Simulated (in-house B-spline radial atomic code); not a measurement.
Whole-atom quantities along the 91-electron series, configuration [Rn] 5f5. Computed with an all-electron radial atomic-structure program (B-spline basis): non-relativistic Hartree-Fock, average of the configuration, point nuclei.

This level leaves out relativity, spin-orbit splitting included, which matters for heavy ions.

```tsv
ion	Z	E/Z² (Eh)	Σ<r²> (bohr²)	n(0)/Z³ (bohr⁻³)	Lamb diamagnetic shielding (ppm)	repulsion over attraction
Lr12+	103	-3.1587	29.69	0.72462	13564.6	0.14853
Rf13+	104	-3.1693	28.246	0.72487	13728.3	0.14765
Db14+	105	-3.1798	26.924	0.72511	13891.9	0.14678
Sg15+	106	-3.1901	25.707	0.72535	14055.5	0.1459
Bh16+	107	-3.2003	24.583	0.72559	14218.9	0.14503
Hs17+	108	-3.2104	23.543	0.72583	14382.3	0.14415
Mt18+	109	-3.2204	22.575	0.72606	14545.7	0.14328
```

Q: With what power of Z does the column «Σ<r²> (bohr²)» change over this range?

A: A fit of the logarithm of its size against log Z from Z = 103 to 109 has slope -4.83. Unscreened non-relativistic hydrogenic orbitals would give -2.

Cost: 7 timed runs behind this took 0.09 to 0.15 s of wall time each (median 0.15 s), on one thread (processor not recorded).
